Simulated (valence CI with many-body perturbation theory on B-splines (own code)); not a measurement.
# E1 line list for Md⁷⁰⁺

Computed by configuration interaction combined with many-body perturbation theory (CI+MBPT): three valence electrons over a frozen Dirac-Fock core [Ar] 3d10, a basis of 11 s, 11 p, 9 d, 7 f, 5 g, 2 h, 1 i functions for each j, with the one-electron correlation potential Σ1 (screened to all orders), the two-electron term Σ2, the three-electron term Σ3, Breit, model QED; selected single and double excitations, second order for the rest (own B-spline code, finite nucleus).

No measured spectrum was set against this ion. As an estimate, large intervals hold to a few tenths of a per cent, small ones and those within an open d or f shell to about a per cent.

Lines 151 to 200 of 280 in falling wavelength, among levels below 14577 × 10³ cm⁻¹, chosen from the strongest by gf and those to the six lowest levels. Wavelengths and rates use the calculated energies. Electric multipoles are in the length gauge, E1 and E2 with the static RPA response of the core. Weak lines are less certain than strong ones. Lines between different terms over intervals too small for the method are left out, as are lines whose strength nearly cancels. The highest levels of a list are the least certain.

Levels are named by their leading jj configuration (3d3/2^4 stands for four electrons in 3d with j = 3/2), which in mixed levels can hold well under half, so a name can repeat and another be missing. Letters in brackets count levels of one name in rising energy.

| λ vac (Å) | Upper | Lower | A (s⁻¹) | log gf | Branch % |
| --- | --- | --- | --- | --- | --- |
| 17.47 | (4p1/2 4p3/2^2) J=1/2 | (4s 4p1/2 4p3/2) J=1/2 | 2.69e+12 | -0.61 | 22.5 |
| 17.43 | (4p1/2 4p3/2 4d3/2) J=3/2 [b] | (4s 4p1/2 4d3/2) J=1/2 | 2.60e+12 | -0.33 | 13.0 |
| 17.42 | (4p1/2 4p3/2 4d5/2) J=7/2 [b] | (4s 4p1/2 4d5/2) J=5/2 [b] | 2.06e+12 | -0.13 | 29.7 |
| 17.41 | (4p1/2 4p3/2 4d3/2) J=7/2 | (4s 4p1/2 4d3/2) J=5/2 | 7.73e+12 | 0.45 | 97.3 |
| 17.40 | (4p1/2 4p3/2^2) J=1/2 | (4s 4p1/2 4p3/2) J=3/2 [b] | 8.67e+12 | -0.10 | 72.6 |
| 17.37 | (4p1/2^2 4p3/2) J=3/2 | (4s 4p1/2^2) J=1/2 | 4.27e+12 | -0.11 | 94.5 |
| 17.36 | (4p1/2 4p3/2 4d3/2) J=1/2 [b] | (4s 4p1/2 4d3/2) J=1/2 | 4.45e+12 | -0.40 | 25.4 |
| 17.35 | (4s 4p1/2 4p3/2) J=3/2 [b] | (4s^2 4p1/2) J=1/2 | 6.34e+12 | 0.06 | 99.0 |
| 17.34 | (4p1/2 4p3/2 4d3/2) J=5/2 [a] | (4s 4p1/2 4d3/2) J=3/2 [a] | 3.09e+12 | -0.08 | 52.1 |
| 17.34 | (4p1/2 4p3/2 4d5/2) J=3/2 [a] | (4s 4p1/2 4d5/2) J=5/2 [a] | 2.06e+12 | -0.43 | 27.3 |
| 17.33 | (4p1/2 4p3/2 4d5/2) J=1/2 | (4s 4p1/2 4d5/2) J=3/2 | 4.58e+12 | -0.38 | 71.7 |
| 17.33 | (4p1/2 4p3/2^2) J=3/2 | (4s 4p1/2 4p3/2) J=5/2 | 9.92e+11 | -0.75 | 6.7 |
| 17.32 | (4s 4p3/2 4d3/2) J=5/2 [b] | (4s^2 4d3/2) J=3/2 | 1.55e+13 | 0.62 | 64.2 |
| 17.30 | (4s 4p3/2^2) J=1/2 | (4s^2 4p3/2) J=3/2 | 7.98e+12 | -0.15 | 99.8 |
| 17.29 | (4p1/2 4p3/2 4d5/2) J=5/2 [a] | (4s 4p1/2 4d5/2) J=5/2 [a] | 5.65e+11 | -0.82 | 7.6 |
| 17.28 | (4p1/2 4p3/2^2) J=5/2 | (4s 4p1/2 4p3/2) J=5/2 | 4.56e+12 | 0.09 | 45.1 |
| 17.28 | (4p1/2 4p3/2 4d5/2) J=3/2 [b] | (4s 4p1/2 4d5/2) J=5/2 [b] | 5.33e+12 | -0.02 | 67.9 |
| 17.28 | (4s 4p1/2 4p3/2) J=1/2 | (4s^2 4p1/2) J=1/2 | 1.11e+13 | 0.00 | 99.4 |
| 17.27 | (4s 4p3/2 4d3/2) J=1/2 [b] | (4s^2 4d3/2) J=3/2 | 1.22e+13 | 0.04 | 50.3 |
| 17.25 | (4p1/2 4p3/2 4d3/2) J=3/2 [a] | (4s 4p1/2 4d3/2) J=3/2 [a] | 5.27e+12 | -0.03 | 64.5 |
| 17.24 | (4p1/2 4p3/2 4d3/2) J=1/2 [a] | (4s 4p1/2 4d3/2) J=3/2 [a] | 7.91e+12 | -0.15 | 96.2 |
| 17.23 | (4s 4p3/2 4d5/2) J=3/2 [b] | (4s^2 4d5/2) J=5/2 | 9.79e+12 | 0.24 | 87.0 |
| 17.23 | (4p1/2^2 4d5/2) J=5/2 | (4s^2 4p3/2) J=3/2 | 1.64e+09 | -3.36 | 0.1 |
| 17.21 | (4p1/2 4p3/2 4d5/2) J=7/2 [b] | (4s 4p1/2 4d5/2) J=7/2 | 2.70e+12 | -0.02 | 39.0 |
| 17.19 | (4s 4p3/2^2) J=3/2 | (4s^2 4p3/2) J=3/2 | 1.64e+13 | 0.46 | 100.0 |
| 17.12 | (4s 4p3/2 4d5/2) J=5/2 [b] | (4s^2 4d5/2) J=5/2 | 9.17e+12 | 0.38 | 78.2 |
| 17.00 | (4p1/2 4p3/2^2) J=3/2 | (4s 4p1/2 4p3/2) J=3/2 [a] | 7.11e+12 | 0.09 | 47.9 |
| 16.96 | (4p1/2 4p3/2 4d5/2) J=5/2 [b] | (4s 4p1/2 4d5/2) J=5/2 [a] | 3.70e+12 | -0.02 | 41.2 |
| 16.95 | (4p1/2 4p3/2^2) J=5/2 | (4s 4p1/2 4p3/2) J=3/2 [a] | 2.40e+10 | -2.21 | 0.2 |
| 16.91 | (4p1/2 4p3/2 4d3/2) J=5/2 [b] | (4s 4p1/2 4d3/2) J=5/2 | 5.40e+11 | -0.86 | 2.9 |
| 16.81 | (4p1/2 4p3/2 4d5/2) J=3/2 [b] | (4s 4p1/2 4d5/2) J=5/2 [a] | 7.62e+11 | -0.89 | 9.7 |
| 16.66 | (4p1/2 4p3/2^2) J=1/2 | (4s 4p1/2 4p3/2) J=3/2 [a] | 4.79e+11 | -1.40 | 4.0 |
| 16.60 | (4p1/2 4p3/2 4d3/2) J=5/2 [b] | (4s 4p1/2 4d3/2) J=3/2 [a] | 8.51e+11 | -0.68 | 4.5 |
| 16.37 | (4s 4p1/2 4d3/2) J=3/2 [a] | (4s 4p1/2^2) J=1/2 | 4.00e+11 | -1.19 | 83.2 |
| 16.28 | (4s 4p3/2 4d3/2) J=3/2 [a] | (4s 4p1/2 4p3/2) J=3/2 [b] | 3.66e+10 | -2.24 | 0.3 |
| 16.27 | (4s 4p3/2 4d3/2) J=1/2 [a] | (4s 4p1/2 4p3/2) J=3/2 [b] | 4.59e+11 | -1.44 | 4.6 |
| 16.27 | (4p1/2 4p3/2 4d3/2) J=3/2 [a] | (4p1/2^2 4p3/2) J=3/2 | 8.18e+11 | -0.89 | 10.0 |
| 16.26 | (4s 4p3/2 4d3/2) J=5/2 [a] | (4s 4p1/2 4p3/2) J=3/2 [b] | 3.49e+11 | -1.08 | 2.7 |
| 16.18 | (4s 4d3/2^2) J=3/2 | (4s 4p1/2 4d3/2) J=3/2 [b] | 6.10e+11 | -1.02 | 2.8 |
| 16.09 | (4s 4d3/2^2) J=3/2 | (4s 4p1/2 4d3/2) J=1/2 | 9.84e+12 | 0.18 | 44.7 |
| 15.96 | (4s 4d3/2^2) J=5/2 | (4s 4p1/2 4d3/2) J=3/2 [b] | 1.37e+13 | 0.50 | 55.2 |
| 15.91 | (4s 4p3/2 4d3/2) J=3/2 [a] | (4s 4p1/2 4p3/2) J=5/2 | 1.78e+12 | -0.57 | 15.8 |
| 15.89 | (4s 4p3/2 4d3/2) J=5/2 [a] | (4s 4p1/2 4p3/2) J=5/2 | 7.85e+12 | 0.25 | 59.7 |
| 15.80 | (4s 4p1/2 4f5/2) J=5/2 [a] | (4s^2 4p3/2) J=3/2 | 1.11e+09 | -3.60 | 0.1 |
| 15.80 | (4s 4p3/2 4d3/2) J=3/2 [b] | (4s 4p1/2 4p3/2) J=1/2 | 6.42e+12 | -0.02 | 30.5 |
| 15.77 | (4s 4p3/2 4d3/2) J=7/2 | (4s 4p1/2 4p3/2) J=5/2 | 1.01e+13 | 0.48 | 99.0 |
| 15.75 | (4s 4d3/2^2) J=1/2 | (4s 4p1/2 4d3/2) J=3/2 [b] | 1.45e+13 | 0.03 | 60.9 |
| 15.74 | (4s 4p3/2 4d3/2) J=3/2 [b] | (4s 4p1/2 4p3/2) J=3/2 [b] | 7.16e+12 | 0.03 | 34.0 |
| 15.72 | (4p1/2 4p3/2 4d3/2) J=3/2 [b] | (4p1/2^2 4p3/2) J=3/2 | 1.52e+13 | 0.35 | 76.3 |
| 15.69 | (4p1/2 4p3/2 4d3/2) J=5/2 [b] | (4p1/2^2 4p3/2) J=3/2 | 9.50e+12 | 0.32 | 50.7 |

(1) How does gf follow from A for the line at 17.41 Å?

## Answers

(1) gf = 1.4992 × (2J+1)_upper × A / σ², with σ = 5744126 cm⁻¹ and 2J+1 = 8: gf = 2.81.

The run behind this took 98 s (wall time) on one thread of Arm Neoverse V2. The host was shared with other jobs, which can slow a run.
